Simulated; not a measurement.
Values are calculated unless marked as measured or tabulated.
Ra I, configuration [Rn] 7s2 (the NIST ground configuration).

Code: a radial shooting solver on a logarithmic mesh with Libxc functionals. Model: scalar-relativistic Kohn-Sham, PBE, spin-polarised, spherical densities, point nucleus.

Energy parts (hartree):
| part | energy |
|---|---|
| total | -24974.3111 |
| kinetic | 28897.3435 |
| electron-nucleus | -62837.5198 |
| Hartree | 9402.1275 |
| exchange-correlation | -436.2623 |

Orbitals (lengths in bohr, moments of r in powers of bohr; r(max) is where P^2 peaks; r(90%) holds 90 % of the orbital's charge):
orbital,occ.,eigenvalue (hartree),<r^4>,r(90%),r(max),<r>
1s,2,-3830.901,2.466e-07,0.0268,0.008771,0.01455
2s,2,-704.0226,0.00003452,0.0954,0.05161,0.06116
2p,6,-592.8856,0.00003024,0.0922,0.04364,0.05640
3s,2,-174.6354,0.001224,0.232,0.1458,0.1578
3p,6,-143.4297,0.001420,0.241,0.1476,0.1611
3d,10,-114.5741,0.001092,0.226,0.1204,0.1463
4s,2,-42.84611,0.02546,0.492,0.3258,0.3438
4p,6,-32.64098,0.03485,0.533,0.3463,0.3687
4d,10,-21.76686,0.04481,0.569,0.3502,0.3842
4f,14,-10.01427,0.05760,0.605,0.3080,0.3877
5s,2,-8.90999,0.5044,1.03,0.6885,0.7314
5p,6,-5.86591,0.8444,1.18,0.7653,0.8256
5d,10,-2.54313,1.976,1.46,0.8811,0.9957
6s,2,-1.28497,14.28,2.39,1.518,1.674
6p,6,-0.60928,37.77,3.05,1.834,2.096
7s,2,-0.12060,995.4,6.93,4.084,4.738

The highest occupied level is 7s at -3.282 eV. For comparison, the ionisation energy in NIST's Atomic Spectra Database is 5.278 eV (measured). In exact Kohn-Sham theory the highest level is minus the ionisation energy, but local and semilocal functionals leave it too shallow, through self-interaction and a potential that decays too fast; potentials with the right tail come closer. The density falls to 0.001 e/bohr^3 at r = 5.51 bohr.

Beside tabulated values, note that scalar-relativistic runs lack spin-orbit coupling.

Time and hardware: the calculation behind this took 0.33 s of wall time on one thread (processor not recorded).
